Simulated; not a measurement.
Spin polarisation of the 6p2 shell in Po2+. Start: [Hg] 6p(up 1, down 1); electrons of 6p are moved from spin down to spin up, other shells keep equal spins. Method: non-relativistic Kohn-Sham, LDA (Slater exchange, Perdew-Wang correlation), spin-polarised, spherical densities, point nucleus; computed with a radial shooting solver on a logarithmic mesh with Libxc functionals. Estimate the energy gained and the exchange splitting at a moment of 2 Bohr magnetons.

Answer. At moment 2 the spin-polarisation energy is -0.647 eV and the 6p exchange splitting 1.312 eV, that is 0.656 eV per Bohr magneton; E = -I m^2/4 would give I = 0.647 eV.

Run times: of two timed runs behind this, the shorter took 0.38 s of wall time and the longer 0.51 s, on one thread (processor not recorded).
